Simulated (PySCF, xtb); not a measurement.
C3H5FOSi, SMILES C#C[Si@H](O)CF. One conformer was computed; it need not be the lowest.

Harmonic wavenumbers (cm⁻¹) from GFN2-xTB (xtb) at its own minimum, in rising order: 46, 102, 147, 171, 265, 284, 311, 333, 625, 628, 667, 685, 690, 716, 771, 813, 898, 1034, 1201, 1281, 1445, 2210, 2258, 2956, 2963, 3356, 3672.

What does PySCF with PBE0-D3(BJ)/def2-SVP give at its own minimum? (The exact figures need the calculation; the answer reports its results.)

60, 119, 147, 166, 195, 307, 337, 394, 605, 712, 718, 742, 759, 811, 832, 886, 928, 1103, 1238, 1314, 1454, 2166, 2253, 3053, 3117, 3472, 3937. Paired by order, the mean absolute difference is 59 cm⁻¹ and the zero-point energies are 43.6 and 45.5 kcal/mol.
